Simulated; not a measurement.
Valence configurations of No (all share [Rn]). All-electron calculation, scalar-relativistic Kohn-Sham, PBE, spin-polarised, spherical densities, finite nucleus; open shells are filled with parallel spins first (spin-orbit coupling, left out, can overturn this in heavy ions); Fermi nuclear charge, rms radius 5.9 fm (estimated from 0.836 A^(1/3) + 0.57 fm). Program: a radial shooting solver on a logarithmic mesh with Libxc functionals. Energies are relative to 5f14 7s2; eigenvalues in eV for spin up.

\begin{tabular}{lrrrrrr}
valence & E (eV) & moment (Bohr magnetons) & e(5f) & e(6d) & e(7p) & e(7s) \\ \hline
5f14 7s2 & 0.000 & 0 & -5.826 & - & - & -4.115 \\
5f14 6d2 & 7.290 & 2 & -6.262 & -1.073 & - & - \\
5f13 7s2 7p1 & 8.159 & 2 & -14.019 & - & -2.130 & -6.602 \\
5f13 7p3 & 16.936 & 4 & -17.256 & - & -3.535 & - \\
5f14 7s1.5 7p0.5 & 1.584 & 1 & -6.859 & - & -1.429 & -4.974 \\
5f14 7s1 7p1 & 3.072 & 2 & -7.741 & - & -1.878 & -5.674 \\
5f13 7s1 7p2 & 11.972 & 4 & -15.593 & - & -2.934 & -7.837 \\
5f14 6d1 7s1 & 3.365 & 2 & -6.027 & -0.852 & - & -4.804 \\
5f13.5 7s2 7p0.5 & 3.294 & 1 & -9.906 & - & -1.520 & -5.421 \\
5f13 6d1 7s2 & 7.426 & 2 & -11.360 & -1.619 & - & -5.264 \\
\end{tabular}

NIST lists [Rn] 5f14 7s2 as the ground configuration; this level of theory agrees among the configurations tried. The energies are those of spherical high-spin densities, not of single terms.

Timing: 10 timed runs behind this took 0.46 to 0.53 s of wall time each (median 0.48 s), on one thread (processor not recorded).
